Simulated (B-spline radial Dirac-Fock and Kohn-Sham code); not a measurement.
**Md³⁺: non-radiative channels of the N3 vacancy**

System: Md³⁺ in the configuration 1s2 2s2 2p6 3s2 3p6 3d10 4s2 4p6 4d10 4f14 5s2 5p6 5d10 5f10 6s2 6p6 6d2 (an excited configuration).

The computed values come from a radial atomic solver: independent-particle radiative and Coulomb Auger rates from relativistic LDA hole-state orbitals, with Dirac-Fock energies. Kinetic energies are configuration averages from the vacuum level; the two-hole energies are estimated from single-hole states.

| transition | kinetic energy (eV) | width (meV) | share (%) |
| --- | --- | --- | --- |
| N3-N5O3 | 24.75 | 1420 | 14.6 |
| N3-N4O5 | 100.2 | 311 | 3.2 |
| N3-N5O4 | 154.4 | 1340 | 13.8 |
| N3-N5O5 | 170.9 | 1590 | 16.4 |
| N3-N5P1 | 261.2 | 268 | 2.8 |
| N3-N7O1 | 273.1 | 286 | 2.9 |
| N3-N5P2 | 291.5 | 253 | 2.6 |
| N3-N5P3 | 312.0 | 216 | 2.2 |
| N3-N6O3 | 446.0 | 556 | 5.7 |
| N3-N7O3 | 465.2 | 672 | 6.9 |

Coster-Kronig rates are the weakest part of this model and often come out 1.5 to 2.5 times too large. The listed channels hold 71 % of the non-radiative rate. Summed by principal shells, of 9.70 eV in all: NNO 79.0 %, NNP 12.3 %, NOO 6.9 %, NOP 1.2 %, NNN 0.6 %.
